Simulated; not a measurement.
Reactions of CH₄Cl₂O₂Si, SMILES `CO[Si](O)(Cl)Cl`.

Calculated with an electronic-structure code (gas phase, PBE0-D4/def2-TZVP geometries, no zero-point term in ΔE). CCSD(T)/CBS is the MP2 limit (def2-TZVPP, def2-QZVPP) plus CCSD(T) − MP2 in def2-TZVPP, frozen cores. This one scheme is used for every species. Functionals use def2-TZVPP. Elements past krypton have def2 core potentials. For As, Br, In, Mg, Se outer-core shells are correlated without core-valence functions, which leaves a few kJ/mol of doubt a bond. Scalar relativity is left out up to krypton. One conformer a species, not always the lowest.

| reaction | ωB97X-V (kJ/mol) | CCSD(T)/CBS(def2) (kJ/mol) |
| --- | --- | --- |
| `CO[Si](O)(Cl)Cl` + `O[SiH2]N[SiH](O)O` → `O[SiH2]N[Si](O)(Cl)Cl` + `CO[SiH](O)O` | 1 | 0 |
| `CO[Si](O)(Cl)Cl` + `[Br][Zn][Br]` → `CO[Si](O)(Cl)Br` + `[Cl][Zn][Br]` | 23 | 22 |
| `CO[Si](O)(Cl)Cl` + `[Cl][In]([Cl])[Br]` → `CO[Si](Cl)(Cl)Cl` + `[OH][In]([Cl])[Br]` | 99 | 97 |
| `CO[Si](O)(Cl)Cl` + `CCOC` → `O[SiH](Cl)Cl` + `COCCOC` | 183 | 191 |
| `CO[Si](O)(Cl)Cl` + `[OH][Mg][O][SiH3]` → `O[Si](O)(Cl)Cl` + `C[O][Mg][O][SiH3]` | 8 | 7 |
| `CO[Si](O)(Cl)Cl` + `OC(O)[SeH]` → `C[Se]C(O)O` + `O[Si](O)(Cl)Cl` | -59 | -65 |
| `CO[Si](O)(Cl)Cl` + `[F][Zn][CH2][SiH3]` → `CO[Si](O)([SiH3])Cl` + `[F][Zn][CH2]Cl` | 188 | 194 |
| `CO[Si](O)(Cl)Cl` + `F[CH]1[CH2][AlH]1` → `CO[SiH](Cl)Cl` + `[OH][Al]1[CH2][CH]1F` | -17 | -20 |
| `CO[Si](O)(Cl)Cl` + `O[SiH2]C[AsH2]` → `O[SiH2]C[Si](O)(Cl)Cl` + `CO[AsH2]` | 75 | 84 |
| `CO[Si](O)(Cl)Cl` + `BNCO` → `BNCOC` + `O[Si](O)(Cl)Cl` | -2 | -3 |

Largest T1 diagnostic: 0.015, for `[F][Zn][CH2]Cl`.

Wall-clock times of runs on species here (3 to 16 atoms): PBE0-D4/def2-TZVPP single point (29 runs), 1.6 to 9 s each on 2 to 4 threads, plus one NVIDIA H100 GPU for 7 of the runs; CCSD(T)/def2-QZVPP single point, 1.9 min on one NVIDIA H100 GPU, with 2 threads. They ran on various AMD EPYC, Arm Neoverse and Intel Xeon processors (where recorded). Some hosts and some GPUs were shared, so the times are rough. The program was a development build.
